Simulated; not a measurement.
All-electron atom: Hf IV in [Kr] 4d10 4f14 5s1.5 5p6 5d1 6d0.5 (fractional occupations, a model configuration). All-electron calculation, Dirac Kohn-Sham, revPBE, spin-unpolarised, spherical densities, finite nucleus; open shells fill j = l - 1/2 first; Fermi nuclear charge, rms radius 5.347 fm. Program: a radial shooting solver on a logarithmic mesh with Libxc functionals.

Radial electron density D(r) = 4 pi r^2 rho(r):

```
   r/bohr * D(r) (the largest magnitude, 131, reaches the edge; | marks zero)
 0.002887 |             *
 0.003388 |                *
 0.003944 |                   *
 0.004629 |                       *
 0.005432 |                           *
 0.006374 |                               *
 0.007421 |                                  *
 0.008708 |                                      *
  0.01022 |                                        *
  0.01199 |                                         *
  0.01396 |                                          *
  0.01638 |                                        *
  0.01923 |                                       *
  0.02256 |                                     *
  0.02648 |                                     *
  0.03082 |                                      *
  0.03617 |                                          *
  0.04245 |                                               *
  0.04981 |                                                    *
  0.05799 |                                                      *
  0.06805 |                                                    *
  0.07986 |                                               *
  0.09371 |                                           *
   0.1091 |                                         *
    0.128 |                                            *
   0.1502 |                                                *
   0.1763 |                                                *
   0.2053 |                                          *
   0.2409 |                                *
   0.2827 |                         *
   0.3317 |                        *
   0.3862 |                           *
   0.4532 |                             *
   0.5318 |                         *
   0.6241 |                  *
   0.7323 |            *
   0.8526 |        *
        1 |      *
    1.174 |    *
    1.378 |   *
    1.604 | *
    1.882 |*
    2.209 |*
    2.592 *
    3.018 *
    3.541 *
    4.156 *
    4.877 *
    5.677 *
    6.662 *
    7.819 *
    9.175 *
    10.68 *
```

D(r) has 5 maxima, at r = 0.0131, 0.0585, 0.163, 0.439, 4.12 bohr, and minima at 0.0252, 0.106, 0.309, 3.78 bohr, inside which lie 2.01, 11.12, 29.83, 68.61 electrons.

Run time: the run behind this needed 0.26 s on one thread of Arm Neoverse N1. The host was shared with other jobs, which can slow a run.
